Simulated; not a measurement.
Results at the PBE0-D4/def2-TZVP geometry: size of the dipole moment (B3LYP/def2-TZVPP) 2.62 D; LUMO energy (B3LYP/def2-TZVPP) -2.09 eV; LUMO energy (PBE0/def2-TZVPP) -1.79 eV.

Problem. Which molecule gave them?
A. `C[CH](C)[In]([OH])[SH]`
B. `CC(C)[O][InH2]`
C. `C[S][In]([Cl])[Cl]`
D. `[SiH3][O][InH2]`

Solution. D. The others give `C[S][In]([Cl])[Cl]`: 2.73, -2.57, -2.28; `C[CH](C)[In]([OH])[SH]`: 3.48, -1.26, -0.95; `CC(C)[O][InH2]`: 1.50, -1.80, -1.52.

B3LYP here is the variant with VWN-RPA as its local correlation; programs differ in this.

Wall times of runs on species here: PBE0-D4/def2-TZVP vibrational analysis (3 runs), 1.8 to 2.8 min each. They ran on 2 to 4 threads of AMD EPYC 7R13 or Arm Neoverse V2 (where recorded), plus one NVIDIA H100 GPU for one of the runs. Some shared hosts and GPUs; development build.
